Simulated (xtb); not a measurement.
C$_{4}$H$_{12}$N$_{2}$Sb, charge +1, singlet, at a GFN2-xTB geometry. Base run: xtb with GFN1-xTB.

xtb was given this input:
```
$ xtb mol.xyz --gfn 1 --chrg 1 --uhf 0 --json

# file mol.xyz
19

Sb    -0.14650279    -0.09634215     0.77214499
N     -0.06896390     1.56279240    -0.29011579
C     -0.30634974     1.71613243    -1.70596610
C      0.16489784     2.81966951     0.39192350
H     -1.05302182     2.49861114    -1.86086738
H      0.60193205     2.01726531    -2.23426893
H     -0.68699595     0.79030343    -2.12997195
H      1.08527856     3.28091522     0.02455244
H     -0.65846276     3.51339165     0.20895256
H      0.26260304     2.66062157     1.46624827
N      0.23929888    -1.45077788    -0.60763710
C     -0.16808084    -2.82176269    -0.37514750
C      0.97826072    -1.27427496    -1.83535019
H     -0.87210739    -3.14073106    -1.14807412
H      0.69616818    -3.48859607    -0.40767951
H     -0.65393944    -2.91796951     0.59629572
H      1.76493897    -2.03044509    -1.89130198
H      0.33636957    -1.40022586    -2.71106293
H      1.44416626    -0.29237831    -1.86070476
```

The base run was repeated with changes; each row names its change, and settings that it needs were set with it.

| change | ΔE vs base (kcal/mol) | SCF cycles |
|---|---|---|
| base | 0.000 | 11 |
| charge = 0; multiplicity = 2 | -252.4 | 10 |
| charge = 2; multiplicity = 4 | 474.0 | 9 |
| charge = 1; multiplicity = 5 | 176.5 | 10 |
| charge = 3; multiplicity = 1 | 961.8 | 12 |
| charge = 1; multiplicity = 3 | 39.31 | 10 |
| charge = 2; multiplicity = 2 | 419.6 | 11 |

All states are at the same geometry, so the differences are vertical. In GFN-xTB differences between charges lack an empirical shift and aren't ionisation energies, and spin states lack spin polarisation.
